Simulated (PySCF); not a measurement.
`N#[C][Co+2](<-[NH3])(<-[NH3])(<-[NH3])(<-[NH3])<-[NH3]`, [CH15CoN6]2+, charge +2

Geometry:
```tsv
atom	x (Å)	y (Å)	z (Å)
Co1	0.002	-0.003	0.191
C2	-0.006	-0.019	2.042
N3	-0.006	-0.027	3.189
N4	0.010	-0.005	-1.875
H5	0.825	-0.466	-2.274
H6	0.004	0.926	-2.286
H7	-0.794	-0.481	-2.280
N8	1.982	0.004	0.186
H9	2.396	-0.807	-0.275
H10	2.365	0.008	1.132
H11	2.391	0.818	-0.276
N12	-1.977	0.008	0.173
H13	-2.376	0.586	-0.568
H14	-2.363	0.368	1.048
H15	-2.396	-0.915	0.057
N16	-0.005	1.980	0.207
H17	0.095	2.342	1.156
H18	-0.868	2.393	-0.149
H19	0.749	2.411	-0.330
N20	-0.005	-1.980	0.217
H21	-0.672	-2.349	0.896
H22	0.889	-2.384	0.499
H23	-0.240	-2.410	-0.679
```

Total charge +2.

Level of theory: PySCF, GIAO PBE/def2-SVP (def2-TZVP on Co) magnetisability, rotational g tensor and spin-rotation constants, non-relativistic, gas phase. Geometry: GFN2-xTB.

For an ion the centre-of-mass motion in the field is neglected.

**Question.** Give the nuclear spin-rotation constants along the inertial axes (H = +C I·J) beside the isotropic shieldings.

**Answer.** Rotational constants 1.7070, 1.2832, 1.2821 GHz. A star marks the isotopologue with that one atom substituted, in its own axes.
```csv
atom,isotope,Caa (kHz),Cbb (kHz),Ccc (kHz),mean (kHz),σ (ppm)
Co1,59Co,31.111,18.739,18.723,22.858,-8818.9
N3,14N,0.024,0.345,0.344,0.238,-96.0
N4,14N,0.080,0.031,0.031,0.048,246.1
H5,1H,-0.128,-0.156,-0.156,-0.146,29.4
H6,1H,-0.119,-0.160,-0.160,-0.146,29.5
H7,1H,-0.128,-0.157,-0.157,-0.147,29.4
N8,14N,0.038,0.043,0.043,0.042,250.3
H9,1H,-0.288,-0.110,-0.110,-0.169,30.6
H10,1H,-0.121,-0.149,-0.149,-0.140,28.8
H11,1H,-0.282,-0.112,-0.112,-0.169,30.6
N12,14N,0.034,0.044,0.044,0.040,251.9
H13,1H,-0.208,-0.141,-0.140,-0.163,30.6
H14,1H,-0.154,-0.140,-0.140,-0.145,29.0
H15,1H,-0.330,-0.092,-0.092,-0.172,30.4
N16,14N,0.036,0.044,0.044,0.042,250.1
H17,1H,-0.123,-0.148,-0.147,-0.139,28.7
H18,1H,-0.301,-0.103,-0.103,-0.169,30.4
H19,1H,-0.267,-0.118,-0.118,-0.168,30.6
N20,14N,0.034,0.044,0.044,0.041,251.5
H21,1H,-0.219,-0.122,-0.122,-0.154,29.5
H22,1H,-0.313,-0.094,-0.094,-0.167,30.1
H23,1H,-0.158,-0.156,-0.156,-0.157,30.4
C2,13C*,0.078,0.463,0.463,0.335,88.5
```
Where two moments of inertia are equal or nearly so, the constants along those axes are given as their average.
For the geometry as given, no vibrational averaging.

Run time: the PySCF run behind this (23 atoms in its input) took 8.3 min (wall time) on one thread of Intel Xeon at 2.5 GHz, with a peak memory of 1.4 GiB. The host was shared, so the time is rough.
